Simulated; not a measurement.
Results of a calculation; reference values are marked as such.
All-electron atom: Sc18+ in [He] 2s1. Code: a radial shooting solver on a logarithmic mesh with Libxc functionals. Model: scalar-relativistic Kohn-Sham, LDA (Slater exchange, Perdew-Wang correlation), spin-polarised, spherical densities, finite nucleus; open shells are filled with parallel spins first; Fermi nuclear charge, rms radius 3.5459 fm.

Unscreened Slater integrals over Kohn-Sham orbitals (eV). They are taken over the spin-up orbitals. Empty in this configuration: 2p.

| integral | value |
|---|---|
| F0(2s,2s) | 81.428 |
| F0(2s,1s) | 113.84 |
| G0(2s,1s) | 11.490 |
| F0(2s,2p) | 86.909 |
| G1(2s,2p) | 48.732 |
| F0(1s,1s) | 352.51 |
| F0(1s,2p) | 128.91 |
| G1(1s,2p) | 24.770 |
| F0(2p,2p) | 95.734 |
| F2(2p,2p) | 46.082 |

The run behind this took 0.05 s of wall time on one thread (processor not recorded).
